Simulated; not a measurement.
Reactions of CH$_{5}$NOSSi (`O=C(S)N[SiH3]`).

Isolated molecules relaxed with PBE0-D4/def2-TZVP; ΔE leaves out vibrations. CBS: MP2 limit from def2 TZ/QZ plus the TZ coupled-cluster correction, frozen cores. This one scheme is used for every species. Functionals use def2-TZVPP. Elements past krypton have def2 core potentials. For I, Se outer-core shells are correlated without core-valence functions, which leaves a few kJ/mol of doubt a bond. Scalar relativity is left out up to krypton. One conformer a species, not always the lowest.

```
                                                                 reaction  HF/CBS(def2) (kJ/mol)  ωB97M-V (kJ/mol)  CCSD(T)/CBS(def2) (kJ/mol)
     `O=C(S)N[SiH3]` + `F[CH2][AlH2]` → `F[CH]([AlH2])[SiH3]` + `NC(=O)S`                     72                58                          62
                  `O=C(S)N[SiH3]` + `CC(F)S` → `CC(F)S[SiH3]` + `NC(=O)S`                     12                 2                           4
               `O=C(S)N[SiH3]` + `O=C[SeH]` → `O=C[Se]C(=O)S` + `N[SiH3]`                     81                56                          49
              `O=C(S)N[SiH3]` + `FB[SiH3]` → `FB[SiH2][SiH3]` + `NC(=O)S`                     60                47                          46
                    `O=C(S)N[SiH3]` + `ClCI` → `[SiH3]C(Cl)I` + `NC(=O)S`                     72                56                          56
      `O=C(S)N[SiH3]` + `O[Si](O)(O)F` → `O[Si](O)(F)O[SiH3]` + `NC(=O)S`                    -69               -51                         -50
`O=C(S)N[SiH3]` + `C=C[Si](N)(O)Cl` → `C=C[Si](N)(Cl)O[SiH3]` + `NC(=O)S`                    -70               -55                         -53
```

Largest T1 diagnostic: 0.017, for `O=C[Se]C(=O)S`.

Wall-clock times of runs on species here (5 to 15 atoms): PBE0-D4/def2-TZVPP single point (17 runs), 0.6 to 7 s each on 2 to 4 threads, plus one NVIDIA H100 GPU for 2 of the runs; PBE0-D4/def2-TZVP vibrational analysis (13 runs), 15 s to 4.3 min each on 2 to 4 threads. They ran on various AMD EPYC, Arm Neoverse and Intel Xeon processors (where recorded). Some hosts and some GPUs were shared, and the program was a development build.
